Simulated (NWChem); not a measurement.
```csv
,SMILES,formula,geometry optimised at
A,CC(C)N,C3H9N,PBE0/def2-SVP
B,Fc1occc1S,C4H3FOS,PBE0/def2-SVP
C,ClB(Cl)B(Cl)Cl,B2Cl4,PBE0/def2-SVP
D,Oc1cc(F)cs1,C4H3FOS,PBE0/def2-SVP
```

Question: Rank by dipole moment, lowest first, as NWChem gives it at B3LYP/def2-SVP. Flexible species stand in one conformer each, which need not be the lowest.

Answer: C (0.00 D), A (1.26 D), B (1.89 D), D (2.33 D)
